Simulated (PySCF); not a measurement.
Al(Cl)2(OH)(NH3) (AlCl2H4NO), SMILES N.[OH][Al]([Cl])[Cl] (of its parts, which are bonded in the computed structure), neutral, multiplicity 1.

Geometry optimised at r2SCAN-D4/def2-SVP. The structure was generated by enumeration; whether it is a known compound was not checked. Other conformers were not sampled.

Level of theory: B3LYP/def2-TZVP (PySCF).

```yaml
total_energy: -1295.61928 hartree
point_group: Cs
highest_occupied_level: -7.90 eV
lowest_empty_level: -0.65 eV
orbital_gap: 7.25 eV
dipole_moment: 5.05 D
quadrupole, principal values (traceless, Buckingham form, about the centre of nuclear charge): -13.51, -6.21, 19.72 D·Å
mean_static_polarisability: 58.6 bohr³ (8.69 Å³)
polarisability_principal_values: 53.9, 57.7, 64.4 bohr³
```
